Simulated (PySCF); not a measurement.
# Electric field gradients and quadrupole coupling constants

Compound: C5H12O2Si.
Z-matrix (Å and degrees, PBE0-D3(BJ)/def2-SVP geometry), rows numbered from 1:
```
C 
C   1  1.5091
O   2  1.4022  1  108.82
C   3  1.3960  2  115.06  1   174.94
C   4  1.5336  3  107.52  2  -167.71
O   5  1.4096  4  109.39  3  -164.96
Si  6  1.6831  5  112.45  4    25.90
C   4  1.5378  3  115.17  2    72.67
H   1  1.1000  2  110.47  3   -59.13
H   1  1.1000  2  110.51  3    60.38
H   1  1.0998  2  110.68  3  -179.44
H   2  1.1101  1  110.53  3   120.90
H   2  1.1083  1  110.24  3  -121.51
H   4  1.1115  3  109.72  2   -49.94
H   5  1.1066  4  107.99  3   -43.65
H   5  1.1010  4  110.97  3    74.18
H   7  1.4927  6  110.40  5  -123.38
H   7  1.4925  6  112.15  5   115.18
H   8  1.1039  4  108.52  3    39.10
H   8  1.0991  4  113.59  3   -81.47
```

Field gradients from the PBE0/pcSseg-1 density (PySCF, non-relativistic), principal values in atomic units, ordered |Vxx| ≤ |Vyy| ≤ |Vzz|:

| atom | Vxx | Vyy | Vzz |
| --- | --- | --- | --- |
| O3 | -0.0031 | -1.9541 | 1.9572 |
| O6 | -0.4387 | -1.2759 | 1.7146 |

Question: Find the asymmetry η = (Vxx − Vyy)/Vzz and the couplings χ = eQV/h (234.96 MHz × Q in barn × V in au), with Q(17O) = −0.0256 b.

Answer: 
| atom | environment | nucleus | η | χzz (MHz) | χxx (MHz) | χyy (MHz) |
| --- | --- | --- | --- | --- | --- | --- |
| O3 | ether oxygen | 17O | 1.00 | -11.77 | 0.02 | 11.75 |
| O6 | silyl ether oxygen | 17O | 0.49 | -10.31 | 2.64 | 7.67 |

At O3 η is above 0.9: Vyy and Vzz are nearly equal in size and opposite in sign, so a small change could swap them and flip the sign of χzz. 

Question: What is Vzz at O3 in SI units (1 au = 9.71736 × 10²¹ V/m²)?

Answer: 1.9572 au = 19.019 × 10²¹ V/m².

Question: And the gradient at the other heavy atoms, for which no coupling is worked out here?

Answer: 
```json
{"atom": "C1", "environment": "methyl carbon", "Vzz (au)": "0.051", "η": "0.50"}
{"atom": "C2", "environment": "sp3 carbon bound to oxygen", "Vzz (au)": "0.361", "η": "0.04"}
{"atom": "C4", "environment": "sp3 carbon bound to oxygen", "Vzz (au)": "0.319", "η": "0.28"}
{"atom": "C5", "environment": "sp3 carbon bound to oxygen", "Vzz (au)": "0.379", "η": "0.25"}
{"atom": "Si7", "environment": "oxygen-bound silicon", "Vzz (au)": "0.571", "η": "0.21"}
{"atom": "C8", "environment": "sp3 carbon bound to silicon", "Vzz (au)": "-0.090", "η": "0.64"}
```

Were the hydrogens deuterons (Q(2H) = 0.00286 b), χzz would run from 93 kHz (H18 and H17) to 202 kHz (H20).

The structure is a single PBE0-D3(BJ)/def2-SVP conformer in the gas phase; no vibrational or solvent corrections. A larger basis could move these couplings by a tenth or more.

These values come from a run that also computed NMR shieldings. On an Arm Neoverse V1 with one thread, no GPU (shared host), this took 40 s wall and 0.94 GiB of memory at its peak.
